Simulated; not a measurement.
C$_{3}$H$_{5}$FSn, SMILES `C#[C][SnH]([CH3])[F]`. The species carries charge 0 and has multiplicity 1. Sn: def2 effective core potential.

```tsv
atom	x (Å)	y (Å)	z (Å)
C1	-2.445	0.803	1.239
C2	-1.329	0.766	0.784
Sn3	0.569	0.666	-0.055
C4	0.945	-1.233	-0.911
F5	1.771	0.792	1.443
H6	-3.428	0.840	1.651
H7	0.891	2.049	-0.990
H8	0.276	-1.401	-1.756
H9	1.979	-1.285	-1.250
H10	0.770	-1.997	-0.154
```

(1) List the harmonic frequencies (cm⁻¹, unscaled) at PBE0-D4/def2-TZVP. (Best estimate.)

(2) Is this a minimum?

(3) Give the ideal-gas thermochemistry at 298.15 K and 1 bar (rigid rotor, harmonic oscillator; point group C1, symmetry number 1).

(4) And at 400, 500, 600, 800 and 1000 K?

Answers

(1) Computed: 65, 93, 113, 151, 246, 261, 455, 549, 560, 585, 616, 721, 733, 777, 792, 1233, 1448, 1450, 1973, 2147, 3074, 3172, 3178, 3461.

(2) Yes, all 24 modes are real.

(3) Zero-point energy 166.6 kJ/mol; H(298) − E = 190.2 kJ/mol; entropy 376.3 J/(mol·K), of which translation 173.5, rotation 114.9, vibration 87.9; G(298) − E = 78.0 kJ/mol. Modes under 100 cm⁻¹ are hindered rotations or soft bends, so the harmonic entropy is rough.

(4) 
```
T (K)  H − E (kJ/mol)  S (J/mol/K)  G − E (kJ/mol)
  400           203.2        413.6            37.7
  500           217.4        445.2            -5.2
  600           232.8        473.2           -51.2
  800           266.1        521.1          -150.8
 1000           302.2        561.3          -259.1
```

Wall times of runs on this molecule (10 atoms): PBE0-D4/def2-TZVP relaxation, 20 s; PBE0-D4/def2-TZVP vibrational analysis, 2.1 min. They ran on 4 threads (processor not recorded). The program was a development build.
